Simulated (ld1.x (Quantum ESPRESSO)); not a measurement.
# Cutoff test, Ru (Z = 44), TM

Ru, norm-conserving Troullier–Martins (Kleinman–Bylander form), made with ld1.x (Quantum ESPRESSO) 7.5 (PBE, fully relativistic). Core [Ar] 3d10, reference 4s2 4p6 4d7 5s0.5 5p0.5. Waves: 4s (bound): rc 1.50 bohr; 4p (bound): rc 1.75 bohr; 4d (bound): rc 1.70 bohr. Local part: all-electron potential smoothed inside 1.35 bohr (lloc = -1). Core correction: none.

Open shells are filled in proportion to 2j + 1 (rel_dist='average').

Occupied shells without a wave of their own: 5p, 5s. They enter only through the test configuration that unscreens the potential.

The pseudo-atom Hamiltonian at the reference potential is diagonalised in spherical Bessel functions j_l(qr) that vanish at 20 bohr, with q² up to the cutoff. All-electron valence levels (Ry): 4s -5.6726, 5s -0.3543, 4p1/2 -3.6434, 5p1/2 -0.1054, 4p3/2 -3.3952, 5p3/2 -0.0971, 4d3/2 -0.4576, 4d5/2 -0.4337.

Q: How do the lowest levels (Ry) of each channel move with the cutoff, and are there ghosts?

A:

```
cutoff (Ry)     s #1     s #2     s #3  p1/2 #1  p1/2 #2  p1/2 #3  p3/2 #1  p3/2 #2  d3/2 #1  d5/2 #1    f #1  Σ f·Δε (mRy)
          8  -5.4904  -0.3478  -0.0190  -2.4516  -0.0610   0.0423  -2.3685  -0.0595   0.0113   0.0115  0.0850       10046.3
         12  -5.5350  -0.3787  -0.0224  -3.1407  -0.0817   0.0329  -2.9901  -0.0783  -0.0558  -0.0532  0.0850        5607.9
         18  -5.5611  -0.3843  -0.0232  -3.5395  -0.0988   0.0271  -3.3223  -0.0926  -0.2253  -0.2162  0.0850        2259.5
         21  -5.5870  -0.3844  -0.0232  -3.5977  -0.1023   0.0261  -3.3656  -0.0954  -0.2889  -0.2767  0.0850        1484.5
         30  -5.6449  -0.3844  -0.0232  -3.6410  -0.1062   0.0250  -3.3932  -0.0980  -0.3979  -0.3790  0.0850         435.7
         40  -5.6653  -0.3851  -0.0233  -3.6419  -0.1066   0.0249  -3.3935  -0.0983  -0.4453  -0.4224  0.0850          76.3
         50  -5.6659  -0.3879  -0.0237  -3.6422  -0.1066   0.0249  -3.3939  -0.0983  -0.4528  -0.4290  0.0850          22.0
         60  -5.6682  -0.3907  -0.0240  -3.6424  -0.1066   0.0248  -3.3941  -0.0983  -0.4535  -0.4296  0.0850          10.4
         70  -5.6707  -0.3926  -0.0242  -3.6425  -0.1066   0.0248  -3.3942  -0.0983  -0.4536  -0.4296  0.0850           4.0
         90  -5.6720  -0.3935  -0.0243  -3.6425  -0.1066   0.0248  -3.3942  -0.0983  -0.4536  -0.4297  0.0850           0.6
        110  -5.6721  -0.3935  -0.0243  -3.6425  -0.1066   0.0248  -3.3942  -0.0983  -0.4536  -0.4297  0.0850           0.3
        400  -5.6722  -0.3935  -0.0243  -3.6425  -0.1066   0.0248  -3.3942  -0.0983  -0.4536  -0.4297  0.0850           0.0
```

Result: no extra level below or beside the all-electron valence levels (s, p1/2, p3/2, d3/2, d5/2, f tested); 10 mRy is reached at 70 Ry and 1 mRy at 90 Ry.

The potential misses its own reference levels by up to 0.6 eV. Its largest configuration-test error is -652 meV.

Time and hardware: the calculation behind this needed 2.2 s of wall time on one thread (processor not recorded).
